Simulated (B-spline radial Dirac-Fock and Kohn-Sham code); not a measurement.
Auger decay of the N3 hole in No²⁺

System: nobelium as No²⁺ in the configuration [Rn] 5f14, inside a Watson sphere of charge -2 and radius 2.2 Å (a model of the Madelung potential; inside it an electron's potential energy is raised by 13.1 eV).

Model: independent-particle rates on relativistic LDA orbitals of the hole state (multipoles up to L = 3, Coulomb Auger matrix elements, transition energies from Dirac-Fock). Program: a radial finite-basis atomic code. Kinetic energies are configuration averages from the vacuum level; the two-hole energies are estimated from single-hole states.

| transition | kinetic energy (eV) | width (meV) | share (%) |
| --- | --- | --- | --- |
| N3-N5O3 | 72.11 | 1420 | 14.7 |
| N3-N4O5 | 145.6 | 310 | 3.2 |
| N3-N5O4 | 202.8 | 1330 | 13.7 |
| N3-N5O5 | 220.0 | 1570 | 16.1 |
| N3-N5P1 | 307.8 | 248 | 2.6 |
| N3-N7O1 | 321.5 | 297 | 3.1 |
| N3-N5P2 | 337.2 | 226 | 2.3 |
| N3-N5O7 | 370.2 | 266 | 2.7 |
| N3-N6O3 | 501.0 | 554 | 5.7 |
| N3-N7O3 | 521.3 | 670 | 6.9 |

Coster-Kronig rates are the weakest part of this model and often come out 1.5 to 2.5 times too large. The listed channels hold 71 % of the non-radiative rate. Summed by principal shells, of 9.70 eV in all: NNO 80.8 %, NNP 10.2 %, NOO 7.4 %, NOP 1.0 %, NNN 0.7 %.

Values without a named source are computed, but for edge energies of neutral atoms, which are taken from tables.
